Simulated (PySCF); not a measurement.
Cost against size for one kind of job: GIAO PBE0/pcSseg-1 NMR shielding, non-relativistic, gas phase in PySCF; work: shieldings, charges and field gradients. Hardware: an Arm Neoverse N1 with one thread (shared host). Times come from a shared host and carry two figures at best.

```csv
species (SMILES),atoms,electrons,basis functions,SCF cycles,wall time
C#[N+][BH-](Cl)Cl,7,54,109,12,11 s
FC[SiH2]CC(F)(F)F,14,74,173,12,41 s
N#C/C=C\[SiH2]CBr,13,86,180,13,49 s
C[C@@H](Br)[C@H](F)C(=O)O,14,90,190,13,53 s
C#C[Si@H](Br)[SiH2]O[SiH3],14,104,199,13,63 s
CCO[Si@@H](Br)CC,18,92,205,12,63 s
CO[C@H](F)[SiH2][SiH2]C(=O)O,18,88,212,14,63 s
COC(=O)[C@@H]([SiH3])C#C[SiH2]F,19,92,229,15,?
```

Task: Estimate the withheld figures.

Result: `COC(=O)[C@@H]([SiH3])C#C[SiH2]F`: 88 s.

Task: With all rows, how does the wall time grow with the number of basis functions N?

Result: A straight line through log(time) against log(N) has slope 2.8 between N = 109 and 229, and the rows scatter about it by a factor of about 1.1 (standard error of the fit). This is a fit to these rows, whose iteration counts differ, not the method's formal scaling.

Task: Which species took longest, and how many times the shortest run?

Result: `COC(=O)[C@@H]([SiH3])C#C[SiH2]F`, at 88 s: about 8 times the shortest (11 s).
